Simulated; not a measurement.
Results of a calculation; reference values are marked as such.
Correlation energies from several functionals, in hartree. Species: Bh [Rn] 5f14 6d5 7s2; Fr+ [Rn]; He+ 1s1; S+ [Ne] 3s2 3p3; C4+ [He]. Level of theory: non-relativistic Kohn-Sham, LDA (Slater exchange, Perdew-Wang correlation), spin-polarised, spherical densities, point nucleus (a radial shooting solver on a logarithmic mesh with Libxc functionals). Every spin shell is full or empty, so the densities are truly spherical. Functionals are evaluated on that one density, not self-consistently.

functional       Bh      Fr+         He+        S+        C4+
PW92        -11.543  -9.0606   -0.029195   -1.1564   -0.17249
Chachiyo    -11.425  -8.9642   -0.028974   -1.1330   -0.16946
PBE         -6.9781  -5.3602  -0.0060890  -0.54021  -0.046899
PBEsol      -7.7626  -5.9936  -0.0083597  -0.63490  -0.060278
AM05        -10.947  -8.5489   -0.025502   -1.0474   -0.15034
TPSS        -6.9718  -5.3577           0  -0.54596  -0.047877
revTPSS     -7.0220  -5.4023           0  -0.56037  -0.050152
r2SCAN      -7.0552  -5.4048           0  -0.54479  -0.042846
Tao-Mo      -6.8538  -5.2420           0  -0.49397  -0.032555

Time and hardware: 5 timed runs behind this took 0.05 to 0.33 s of wall time each (median 0.11 s), on one thread of Arm Neoverse V2. The hosts were shared with other jobs.
